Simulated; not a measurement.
One change: `[CH3][Ta]([F])([F])=[S]` becomes `[CH3][Ta]([OH])([F])=[S]`.

PBE0-D4/def2-TZVP geometries, multiplicity 1. Each molecule was computed in one conformer, which needn't be the lowest.

Elements past krypton have def2 core potentials.

```tsv
property	`[CH3][Ta]([F])([F])=[S]`
LUMO energy (PBE/def2-TZVPP) / eV	-2.85
HOMO–LUMO gap (B3LYP/def2-TZVPP) / eV	5.43
LUMO energy (ωB97M-V/def2-TZVPP) / eV	0.12
HOMO–LUMO gap (PBE/def2-TZVPP) / eV	3.85
HOMO energy (PBE/def2-TZVPP) / eV	-6.70
HOMO energy (PBE0/def2-TZVPP) / eV	-7.90
```

(1) What does the change do to each property? (An estimate is asked.)

Answers

(1) Computed: 
| property | `[CH3][Ta]([OH])([F])=[S]` | shift |
| --- | --- | --- |
| LUMO energy (PBE/def2-TZVPP) / eV | -2.46 | 0.39 |
| HOMO–LUMO gap (B3LYP/def2-TZVPP) / eV | 5.56 | 0.13 |
| LUMO energy (ωB97M-V/def2-TZVPP) / eV | 0.50 | 0.38 |
| HOMO–LUMO gap (PBE/def2-TZVPP) / eV | 4.01 | 0.16 |
| HOMO energy (PBE/def2-TZVPP) / eV | -6.47 | 0.23 |
| HOMO energy (PBE0/def2-TZVPP) / eV | -7.64 | 0.26 |

With PBE0 the HOMO rises by 0.26 eV and the LUMO rises by 0.37 eV, so the gap widens by about 0.11 eV. PBE moves the HOMO by 0.23 eV and ωB97M-V by 0.25 eV. The zero-point energy changes by 29.2 kJ/mol with +3 modes.

B3LYP here is the variant with VWN-RPA as its local correlation; programs differ in this.

Positive LUMOs are unbound, so they and the gaps depend on the basis.

Wall-clock times of runs on species here (8 to 9 atoms): PBE0-D4/def2-TZVPP single point (2 runs), 2.7 to 6.5 s each; B97M-V/def2-TZVPP single point (2 runs), 9 to 17 s each; PBE0-D4/def2-TZVP relaxation (2 runs), 19 to 43 s each; PBE0-D4/def2-TZVP vibrational analysis (2 runs), 97 s to 16 min each. They ran on 2 to 4 threads of Arm Neoverse V2 (where recorded). Some hosts were shared with other jobs. The program was a development build.
